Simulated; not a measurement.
Values are calculated unless marked as measured or tabulated.
Fr45+, 42 electrons, occupied as [Kr] 4d6. Level of theory: scalar-relativistic Kohn-Sham, BLYP, spin-unpolarised, spherical densities, point nucleus (a radial shooting solver on a logarithmic mesh with Libxc functionals).

Radial electron density D(r) = 4 pi r^2 rho(r):

```
   r/bohr * D(r) (the largest magnitude, 167, reaches the edge; | marks zero)
0.0009653 |    *
 0.001088 |     *
 0.001237 |      *
 0.001406 |        *
 0.001598 |         *
 0.001816 |           *
 0.002064 |             *
 0.002346 |               *
 0.002666 |                  *
  0.00303 |                    *
 0.003417 |                       *
 0.003883 |                          *
 0.004413 |                             *
 0.005016 |                                *
 0.005701 |                                  *
 0.006479 |                                    *
 0.007364 |                                      *
  0.00837 |                                       *
 0.009513 |                                        *
  0.01073 |                                       *
  0.01219 |                                      *
  0.01385 |                                     *
  0.01575 |                                    *
   0.0179 |                                   *
  0.02034 |                                   *
  0.02312 |                                     *
  0.02628 |                                        *
  0.02986 |                                            *
  0.03367 |                                                *
  0.03827 |                                                    *
  0.04349 |                                                      *
  0.04943 |                                                      *
  0.05618 |                                                   *
  0.06386 |                                               *
  0.07258 |                                           *
  0.08249 |                                          *
  0.09375 |                                           *
   0.1057 |                                               *
   0.1201 |                                                 *
   0.1365 |                                                *
   0.1552 |                                          *
   0.1764 |                                 *
   0.2005 |                        *
   0.2278 |                   *
    0.259 |                   *
   0.2943 |                    *
   0.3318 |                   *
   0.3771 |                *
   0.4286 |          *
   0.4872 |     *
   0.5537 |  *
   0.6293 |*
   0.7153 *
   0.8129 *
   0.9239 *
    1.042 *
```

D(r) has 4 maxima, at r = 0.00951, 0.0456, 0.124, 0.306 bohr, and minima at 0.0188, 0.0818, 0.249 bohr, inside which lie 1.85, 10.96, 29.25 electrons.

The run behind this needed 0.16 s of wall time on one thread (processor not recorded).
